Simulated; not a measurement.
Values are calculated unless marked as measured or tabulated.
All-electron atom: the radium ion Ra11+ in [Xe] 4f14 5d9.

Code: a radial shooting solver on a logarithmic mesh with Libxc functionals. Model: scalar-relativistic Kohn-Sham, PBEsol, spin-polarised, spherical densities, finite nucleus; open shells are filled with parallel spins first (spin-orbit coupling, left out, can overturn this in heavy ions); Fermi nuclear charge, rms radius 5.7211 fm.

Energy parts (hartree):
| part | energy |
|---|---|
| total | -24924.8087 |
| kinetic | 28784.4537 |
| electron-nucleus | -62210.7953 |
| Hartree | 8925.9345 |
| exchange-correlation | -424.4015 |

Orbitals (lengths in bohr, moments of r in powers of bohr):
| orbital | occ. | eigenvalue (hartree) | <r^4> | <r^2> |
|---|---|---|---|---|
| 1s up | 1 | -3831.126 | 2.477e-07 | 0.0002965 |
| 1s down | 1 | -3831.126 | 2.477e-07 | 0.0002965 |
| 2s up | 1 | -709.0572 | 0.00003464 | 0.004455 |
| 2s down | 1 | -709.0506 | 0.00003464 | 0.004455 |
| 2p up | 3 | -598.8109 | 0.00003025 | 0.003897 |
| 2p down | 3 | -598.8052 | 0.00003025 | 0.003897 |
| 3s up | 1 | -180.3426 | 0.001228 | 0.02855 |
| 3s down | 1 | -180.3394 | 0.001228 | 0.02855 |
| 3p up | 3 | -149.3525 | 0.001420 | 0.03013 |
| 3p down | 3 | -149.3491 | 0.001420 | 0.03013 |
| 3d up | 5 | -120.5169 | 0.001092 | 0.02502 |
| 3d down | 5 | -120.5118 | 0.001092 | 0.02501 |
| 4s up | 1 | -48.66252 | 0.02549 | 0.1334 |
| 4s down | 1 | -48.65621 | 0.02549 | 0.1334 |
| 4p up | 3 | -38.50955 | 0.03477 | 0.1542 |
| 4p down | 3 | -38.50351 | 0.03476 | 0.1542 |
| 4d up | 5 | -27.64118 | 0.04455 | 0.1696 |
| 4d down | 5 | -27.63412 | 0.04451 | 0.1696 |
| 4f up | 7 | -15.89290 | 0.05641 | 0.1759 |
| 4f down | 7 | -15.88493 | 0.05626 | 0.1757 |
| 5s up | 1 | -14.64491 | 0.4834 | 0.5878 |
| 5s down | 1 | -14.61397 | 0.4824 | 0.5872 |
| 5p up | 3 | -11.55564 | 0.7703 | 0.7376 |
| 5p down | 3 | -11.52042 | 0.7698 | 0.7371 |
| 5d up | 5 | -8.11000 | 1.482 | 1.007 |
| 5d down | 4 | -8.07312 | 1.487 | 1.008 |

The highest occupied level is 5d down at -219.68 eV. The spin density at the nucleus is -12.03 e/bohr^3 (1s -0.40, 2s -2.66, 3s 0.04, 4s 2.34, 5s -11.36).

Cost: the run behind this took 0.28 s (wall time) on one thread (processor not recorded).
